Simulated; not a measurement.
# Energy profile

The step: CH₅ClSi ([CH3][SiH2][Cl]) + HF → CH₅FSi ([CH3][SiH2][F]) + HCl; bonds formed: Si1–F7, Cl2–H6; bonds broken: Si1–Cl2, H6–F7 (atoms numbered as in the saddle structure below).

```xyz
10
angstrom
Si -0.5100 0.1132 -0.5294
Cl 1.7380 0.6775 -1.3017
H -0.6511 -0.5224 -1.8601
H -1.8787 0.6291 -0.2561
C 0.0322 -0.9887 0.8554
H 0.9080 1.7995 -0.3991
F -0.0265 1.9249 0.0534
H -0.8074 -1.6271 1.1458
H 0.8778 -1.6117 0.5657
H 0.3177 -0.3944 1.7261
```

Electronic energies by CCSD(T) at an estimated basis limit (MP2 extrapolated from triple and quadruple zeta, plus CCSD(T) − MP2 in triple zeta), on PBE0-D4/def2-TZVP structures; CH₆ClFSi, closed shell; no counterpoise correction. Computed with an electronic-structure code (basis: def2-TZVPP and def2-QZVPP); correlated methods freeze the cores. Extrapolation: Hartree–Fock as exp(−7.88 √X), correlation as X^−2.97.

(1) Give the profile in eV, counted from the separated reactants. (To be estimated.)

The T1 diagnostic stays at or below 0.011.

Results:

(1) Computed:
```csv
point,eV
"separated: CH₅ClSi (linked as [CH3][SiH2][Cl]; Si1, Cl2, H3, H4, C5, H8, H9, H10; singlet) + HF (H6, F7; singlet)",0.000
start structure,-0.185
saddle,1.199
end structure,-0.506
"separated: CH₅FSi (linked as [CH3][SiH2][F]; Si1, H3, H4, C5, F7, H8, H9, H10; singlet) + HCl (Cl2, H6; singlet)",-0.352
```

For scale, one of the runs: CCSD(T)/def2-TZVPP, 230 basis functions, launched by `dft run in.yaml --threads 4 --pin off --events-out ev --progress --plain --max-ram 9574MiB`. Time: 2.7 min of wall clock on 4 CPU threads of an AMD EPYC; the host was shared. Peak host memory: 3.8 GiB.
